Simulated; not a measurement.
Nudged elastic band run: ClF3H2OTi

Input:

```yaml
crystal:
  periodic: [false, false, false]
  atoms:
    - { symbol: Ti, position_ang: [-0.063402, 0.060002, 0.077548] }
    - { symbol: F, position_ang: [-0.449191, -0.247689, 1.754687] }
    - { symbol: F, position_ang: [1.598213, -0.048116, -0.457345] }
    - { symbol: Cl, position_ang: [-1.326736, 1.530243, -0.947872] }
    - { symbol: F, position_ang: [-0.646887, -1.416715, -0.598541] }
    - { symbol: O, position_ang: [0.916139, 1.83556, 1.135674] }
    - { symbol: H, position_ang: [1.867263, 1.828754, 0.966724] }
    - { symbol: H, position_ang: [0.8044, 1.752761, 2.091525] }
basis:
  gaussian: { orbitals: def2-SVP }
hamiltonian:
  xc: pbe0
neb:
  order_check: false
  images: 5
  f_tol: 0.05
  max_iterations: 60
  final_atoms:
    - { symbol: Ti, position_ang: [0.26260974, 0.35358285, -0.10674565] }
    - { symbol: F, position_ang: [-0.85236161, 0.58625472, 1.98007265] }
    - { symbol: F, position_ang: [1.40111805, 0.30071187, -1.400401] }
    - { symbol: Cl, position_ang: [-1.42567551, 1.45736377, -0.96225548] }
    - { symbol: F, position_ang: [-0.02771667, -1.31997622, 0.21412541] }
    - { symbol: O, position_ang: [1.26274061, 1.24265842, 1.11894108] }
    - { symbol: H, position_ang: [2.13232377, 1.63365749, 0.97529484] }
    - { symbol: H, position_ang: [-0.05323938, 1.0405471, 2.20336815] }
  initial_path:
    images:
      - { positions_ang: [[-0.063402, 0.060002, 0.077548], [-0.449191, -0.247689, 1.754687], [1.598213, -0.048116, -0.457345], [-1.326736, 1.530243, -0.947872], [-0.646887, -1.416715, -0.598541], [0.916139, 1.83556, 1.135674], [1.867263, 1.828754, 0.966724], [0.8044, 1.752761, 2.091525]] }
      - { positions_ang: [[-0.03602757, 0.03274464, 0.05743371], [-0.30811852, -0.14671689, 1.90158681], [1.65094747, -0.03886798, -0.49059558], [-1.25294821, 1.6428455, -0.91942252], [-0.70181599, -1.46013631, -0.58430321], [0.8814304, 1.87304979, 0.97859473], [1.77572895, 1.82186702, 1.07445119], [0.69060247, 1.57001423, 2.00465487]] }
      - { positions_ang: [[-0.00865313, 0.00548728, 0.03731942], [-0.16704604, -0.04574477, 2.04848662], [1.70368193, -0.02961995, -0.52384616], [-1.17916043, 1.75544799, -0.89097303], [-0.75674497, -1.50355762, -0.57006542], [0.84672181, 1.91053958, 0.82151546], [1.68419489, 1.81498004, 1.18217837], [0.57680495, 1.38726746, 1.91778474]] }
      - { positions_ang: [[0.0187213, -0.02177009, 0.01720513], [-0.02597356, 0.05522734, 2.19538643], [1.7564164, -0.02037193, -0.55709674], [-1.10537264, 1.86805049, -0.86252355], [-0.81167396, -1.54697893, -0.55582763], [0.81201321, 1.94802937, 0.66443619], [1.59266084, 1.80809306, 1.28990556], [0.46300742, 1.20452068, 1.83091461]] }
      - { positions_ang: [[0.10001745, 0.10334756, -0.02411179], [-0.30143625, 0.23223647, 2.12361517], [1.63798362, 0.08665601, -0.83819816], [-1.21214026, 1.73115492, -0.89576752], [-0.55035486, -1.47131136, -0.29917662], [0.96225568, 1.71290572, 0.81593782], [1.77254848, 1.74994787, 1.18503532], [0.29092515, 1.14986282, 1.95506579]] }
      - { positions_ang: [[0.18131359, 0.2284652, -0.06542872], [-0.57689893, 0.40924559, 2.05184391], [1.51955083, 0.19368394, -1.11929958], [-1.31890789, 1.59425934, -0.9290115], [-0.28903577, -1.39564379, -0.0425256], [1.11249815, 1.47778207, 0.96743945], [1.95243613, 1.69180268, 1.08016508], [0.11884288, 1.09520496, 2.07921697]] }
      - { positions_ang: [[0.26260974, 0.35358285, -0.10674565], [-0.85236161, 0.58625472, 1.98007265], [1.40111805, 0.30071187, -1.400401], [-1.42567551, 1.45736377, -0.96225548], [-0.02771667, -1.31997622, 0.21412541], [1.26274061, 1.24265842, 1.11894108], [2.13232377, 1.63365749, 0.97529484], [-0.05323938, 1.0405471, 2.20336815]] }
```

Launched with:

```bash
$ dft run input.yaml --threads 4 --pin off --max-ram 5120MiB --backend cpu --events-out ev --progress --plain --runs-dir out
```

Output, in part (warnings, iteration lines, the closing report on the highest movable image, with atoms numbered from 0):

```
NEB end point (image 0): max|allowed force component| = 8.083e-3 eV/Å (the criterion of neb.relax_end_points is 1.000e-2)
NEB end point (image 6): max|allowed force component| = 1.339e-2 eV/Å (the criterion of neb.relax_end_points is 1.000e-2)
NEB iter   1: max|band force component| = 6.438e0 eV/Å  barrier→ = 4.2458 eV  barrier← = 3.5768 eV  Δτ_max = 0.2000 Å  (227 SCF iters)
NEB iter   2: max|band force component| = 3.492e0 eV/Å  barrier→ = 1.8905 eV  barrier← = 1.2216 eV  Δτ_max = 0.2000 Å  (205 SCF iters)
NEB iter   3: max|band force component| = 4.576e0 eV/Å  barrier→ = 1.1336 eV  barrier← = 0.4647 eV  Δτ_max = 0.0996 Å  (199 SCF iters)
NEB iter   4: max|band force component| = 1.204e0 eV/Å  barrier→ = 0.9390 eV  barrier← = 0.2700 eV  Δτ_max = 0.1967 Å  (173 SCF iters)
NEB iter   5: max|band force component| = 9.994e-1 eV/Å  barrier→ = 0.9032 eV  barrier← = 0.2342 eV  Δτ_max = 0.1505 Å  (192 SCF iters)
NEB iter   6: max|band force component| = 6.479e-1 eV/Å  barrier→ = 0.8789 eV  barrier← = 0.2099 eV  Δτ_max = 0.1959 Å  (175 SCF iters)
NEB iter   7: max|band force component| = 7.545e-1 eV/Å  barrier→ = 0.8756 eV  barrier← = 0.2066 eV  Δτ_max = 0.0709 Å  (188 SCF iters)
NEB iter   8: max|band force component| = 5.111e-1 eV/Å  barrier→ = 0.8571 eV  barrier← = 0.1881 eV  CI = image 4  Δτ_max = 0.0985 Å  (175 SCF iters)
NEB iter   9: max|band force component| = 1.721e-1 eV/Å  barrier→ = 0.8643 eV  barrier← = 0.1954 eV  CI = image 4  Δτ_max = 0.0440 Å  (172 SCF iters)
NEB iter  10: max|band force component| = 2.295e-1 eV/Å  barrier→ = 0.8599 eV  barrier← = 0.1910 eV  CI = image 4  Δτ_max = 0.0221 Å  (177 SCF iters)
NEB iter  11: max|band force component| = 5.132e-2 eV/Å  barrier→ = 0.8589 eV  barrier← = 0.1899 eV  CI = image 4  Δτ_max = 0.0291 Å  (180 SCF iters)
NEB iter  12: max|band force component| = 4.285e-2 eV/Å  barrier→ = 0.8586 eV  barrier← = 0.1896 eV  CI = image 4  Δτ_max = 0.0000 Å  (335 SCF iters)
Total energy: -45840.97183243 eV, -1684.6246427152 hartree
Atom 0 at     0.102109     0.352261    -0.040373 Å, force     0.018060    -0.018684     0.012395 eV/Å
Atom 1 at    -0.710108     0.536665     1.851161 Å, force    -0.018742     0.009389    -0.004928 eV/Å
Atom 2 at     1.422621     0.356933    -1.156119 Å, force    -0.005773     0.001096     0.000306 eV/Å
Atom 3 at    -1.482392     1.393358    -1.104094 Å, force    -0.003793     0.002469    -0.002049 eV/Å
Atom 4 at    -0.178150    -1.344428     0.048194 Å, force     0.002082     0.011101    -0.002272 eV/Å
Atom 5 at     1.163079     1.405470     1.194261 Å, force     0.001038     0.015912    -0.003884 eV/Å
Atom 6 at     2.115982     1.511833     1.276860 Å, force    -0.006893    -0.004219    -0.004804 eV/Å
Atom 7 at     0.266657     1.082707     1.952509 Å, force     0.014022    -0.017064     0.005236 eV/Å
Dipole moment:     0.534438     0.234105     0.319510 e Å
```

It converged. A vibrational analysis at the climbing image gives one clearly imaginary mode, 638i cm⁻¹: a first-order saddle point. The orbitals stay closed-shell, which can raise the energy where a bond breaks towards radicals; this wasn't checked here.

Final band (atoms are numbered from 1 in the order of the input):

```csv
image,path coordinate (Å),energy (kJ/mol),O6–H8 (Å),F2–H8 (Å)
0,0.00,0.0,0.97,2.38
1,0.55,5.7,0.97,2.23
2,1.10,15.7,0.97,2.08
3,1.65,35.2,0.98,1.68
4,2.20,82.8,1.22,1.12
5,2.56,70.4,1.48,0.98
6,2.92,64.5,1.72,0.95
```

The run took 2.6 min on 4 threads of Arm Neoverse V1 (shared host), peak memory 0.32 GiB.
